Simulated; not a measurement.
The gradient vanishes at this geometry of Ge2H3O2 (point group C1).

```xyz
7

O      1.7936     0.2129    -0.2038
O     -0.4701    -0.4861     0.9863
Ge    -1.3023    -0.3545    -0.5943
Ge     1.2089    -0.1861     1.4510
H      2.7284     0.4301    -0.2540
H     -1.1811     1.1046    -1.1050
H     -2.7774    -0.7210    -0.2802
```
Charge 0, spin multiplicity 2.

Task: A frequency calculation with PBE0/def2-TZVP, unrestricted follows. What does it show?

Result: Minimum. Vibrational wavenumbers (cm⁻¹): 84, 104, 113, 269, 434, 476, 636, 656, 689, 810, 829, 868, 2045, 2092, 3882. At this point <S²> = 0.75.
